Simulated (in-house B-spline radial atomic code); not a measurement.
# Binding energies in Cm²⁺

NIST's tabulated ground configuration is [Rn] 5f8; each binding energy is the energy of the ion with one electron taken from that subshell, relaxed, less that of the parent. All numbers are computed (Dirac-Hartree-Fock, average of configuration; Fermi nucleus of rms radius 5.81532 fm) with a B-spline radial code for spherical atoms, not measured. Energies include first-order Breit, QED and recoil terms.

```json
{"subshell": "1s", "X-ray name": "K", "binding energy (eV)": "128248", "-ε (eV)": "129213.9", "relaxation (eV)": "110.2"}
{"subshell": "2s", "X-ray name": "L1", "binding energy (eV)": "24549.6", "-ε (eV)": "24738.0", "relaxation (eV)": "66.7"}
{"subshell": "2p1/2", "X-ray name": "L2", "binding energy (eV)": "23670.1", "-ε (eV)": "23865.1", "relaxation (eV)": "72.9"}
{"subshell": "2p3/2", "X-ray name": "L3", "binding energy (eV)": "18987.6", "-ε (eV)": "19120.7", "relaxation (eV)": "65.9"}
{"subshell": "3s", "X-ray name": "M1", "binding energy (eV)": "6362.8", "-ε (eV)": "6428.0", "relaxation (eV)": "38.9"}
{"subshell": "3p1/2", "X-ray name": "M2", "binding energy (eV)": "5964.2", "-ε (eV)": "6030.4", "relaxation (eV)": "40.6"}
{"subshell": "3p3/2", "X-ray name": "M3", "binding energy (eV)": "4864.2", "-ε (eV)": "4914.4", "relaxation (eV)": "36.8"}
{"subshell": "3d5/2", "X-ray name": "M5", "binding energy (eV)": "4029.5", "-ε (eV)": "4075.6", "relaxation (eV)": "39.4"}
{"subshell": "4s", "X-ray name": "N1", "binding energy (eV)": "1709", "-ε (eV)": "1734.9", "relaxation (eV)": "19.3"}
{"subshell": "4p1/2", "X-ray name": "N2", "binding energy (eV)": "1526.4", "-ε (eV)": "1552.0", "relaxation (eV)": "19.6"}
{"subshell": "4p3/2", "X-ray name": "N3", "binding energy (eV)": "1230.9", "-ε (eV)": "1251.2", "relaxation (eV)": "17.5"}
{"subshell": "4d3/2", "X-ray name": "N4", "binding energy (eV)": "941.8", "-ε (eV)": "961.3", "relaxation (eV)": "17.9"}
{"subshell": "4d5/2", "X-ray name": "N5", "binding energy (eV)": "888.3", "-ε (eV)": "906.4", "relaxation (eV)": "17.3"}
{"subshell": "5s", "X-ray name": "O1", "binding energy (eV)": "407", "-ε (eV)": "417.3", "relaxation (eV)": "8.6"}
{"subshell": "5p1/2", "X-ray name": "O2", "binding energy (eV)": "332.1", "-ε (eV)": "341.7", "relaxation (eV)": "8.3"}
{"subshell": "5p3/2", "X-ray name": "O3", "binding energy (eV)": "259.9", "-ε (eV)": "267.5", "relaxation (eV)": "7.1"}
{"subshell": "5d3/2", "X-ray name": "O4", "binding energy (eV)": "147.7", "-ε (eV)": "154.0", "relaxation (eV)": "6.1"}
{"subshell": "5d5/2", "X-ray name": "O5", "binding energy (eV)": "136.8", "-ε (eV)": "142.6", "relaxation (eV)": "5.8"}
{"subshell": "6s", "X-ray name": "P1", "binding energy (eV)": "74.6", "-ε (eV)": "76.72", "relaxation (eV)": "1.81"}
{"subshell": "6p1/2", "X-ray name": "P2", "binding energy (eV)": "50.75", "-ε (eV)": "52.47", "relaxation (eV)": "1.50"}
{"subshell": "6p3/2", "X-ray name": "P3", "binding energy (eV)": "38.8", "-ε (eV)": "39.83", "relaxation (eV)": "0.96"}
{"subshell": "5f", "X-ray name": "-", "binding energy (eV)": "20.1", "-ε (eV)": "22.84", "relaxation (eV)": "2.85"}
```

Relaxation = -ε minus the binding energy without Breit, QED and recoil terms.

Emission lines follow as differences of binding energies, with λ = 12398.42 eV·Å / E:

| line | holes | energy (eV) | wavelength (Å) |
| --- | --- | --- | --- |
| K-L3 | 1s → 2p3/2 | 109260.1 | 0.11348 |
| K-L2 | 1s → 2p1/2 | 104577.6 | 0.11856 |
| K-M3 | 1s → 3p3/2 | 123383.5 | 0.10049 |
| L3-M5 | 2p3/2 → 3d5/2 | 14958.1 | 0.82888 |
| L1-M3 | 2s → 3p3/2 | 19685.4 | 0.62983 |
| L3-M1 | 2p3/2 → 3s | 12624.8 | 0.98207 |
| L2-N4 | 2p1/2 → 4d3/2 | 22728.3 | 0.54551 |

What screening constant σ does Moseley's law, E = (3/4)·13.6057 eV·(Z - σ)², need for K-L3?

σ = -7.48.

Moseley's non-relativistic formula needs a falling, then negative, screening constant for heavy elements, because relativity binds the 1s electron more strongly than the formula allows.

What does it cost to remove both a 4d3/2 and a 5p3/2 electron?

1224.6 eV, which is 22.92 eV more than the two single binding energies together.

What does it cost to remove both a 4s and a 5d5/2 electron?

1866.7 eV, which is 21 eV more than the two single binding energies together.

What does it cost to remove both a 2p3/2 and a 3d5/2 electron?

23151 eV, which is 133.7 eV more than the two single binding energies together.

Run times: 39 timed runs behind this took 1.6 to 2.3 s of wall time each (median 2 s), on one thread (processor not recorded).
